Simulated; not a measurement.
Results of a calculation; reference values are marked as such.
Lr37+, configuration [Kr] 4d10 4f14 5s2 5p4 (the NIST ground configuration). Code: a radial shooting solver on a logarithmic mesh with Libxc functionals. Model: scalar-relativistic Kohn-Sham, PBE, spin-polarised, spherical densities, finite nucleus; open shells are filled with parallel spins first (spin-orbit coupling, left out, can overturn this in heavy ions); Fermi nuclear charge, rms radius 5.95 fm (estimated from 0.836 A^(1/3) + 0.57 fm).

Normalised radial functions P(r) = r R(r), r in bohr:

r	4d down	5s down
0.000489	0.0000	0.1624
0.0005558	0.0000	0.1755
0.0006317	0.0000	0.1894
0.0007237	0.0000	0.2050
0.0008225	0.0001	0.2203
0.0009349	0.0001	0.2363
0.001063	0.0001	0.2528
0.001208	0.0002	0.2697
0.001373	0.0002	0.2868
0.001572	0.0004	0.3049
0.001787	0.0005	0.3215
0.002031	0.0007	0.3373
0.002309	0.0010	0.3519
0.002624	0.0013	0.3646
0.002982	0.0018	0.3746
0.003417	0.0026	0.3815
0.003883	0.0037	0.3833
0.004413	0.0051	0.3795
0.005016	0.0071	0.3687
0.005701	0.0098	0.3498
0.006479	0.0136	0.3213
0.007423	0.0191	0.2792
0.008437	0.0263	0.2273
0.009589	0.0362	0.1628
0.0109	0.0495	0.0858
0.01239	0.0673	-0.0029
0.01419	0.0928	-0.1076
0.01613	0.1247	-0.2120
0.01833	0.1662	-0.3165
0.02083	0.2194	-0.4133
0.02368	0.2866	-0.4931
0.02691	0.3698	-0.5445
0.03083	0.4772	-0.5550
0.03505	0.5962	-0.5122
0.03983	0.7305	-0.4107
0.04527	0.8746	-0.2495
0.05145	1.0192	-0.0366
0.05848	1.1501	0.2086
0.067	1.2520	0.4683
0.07614	1.2881	0.6672
0.08654	1.2398	0.7739
0.09836	1.0841	0.7467
0.1118	0.8064	0.5633
0.1281	0.3787	0.2082
0.1456	-0.1250	-0.2232
0.1654	-0.6804	-0.6571
0.188	-1.2226	-0.9815
0.2137	-1.6783	-1.0908
0.2429	-1.9813	-0.9207
0.2783	-2.0899	-0.4413
0.3163	-1.9875	0.2001
0.3595	-1.7225	0.8770
0.4086	-1.3590	1.4272
0.4643	-0.9716	1.7266
0.5278	-0.6244	1.7302
0.6046	-0.3431	1.4623
0.6872	-0.1706	1.0726
0.781	-0.0732	0.6778
0.8877	-0.0266	0.3656
1.009	-0.0080	0.1659
1.147	-0.0019	0.0621
1.314	-0.0003	0.0173
1.493	0.0000	0.0041
1.697	0.0000	0.0007

4d down: eigenvalue -2282.0 eV, 1 radial node at r = 0.141 bohr, <r> = 0.295 bohr, 90 % of the charge inside 0.434 bohr. 5s down: eigenvalue -1581.5 eV, 4 radial nodes at r = 0.0123, 0.0525, 0.137, 0.305 bohr, <r> = 0.500 bohr, 90 % of the charge inside 0.697 bohr.

The calculation behind this needed 0.27 s of wall time on one thread (processor not recorded).
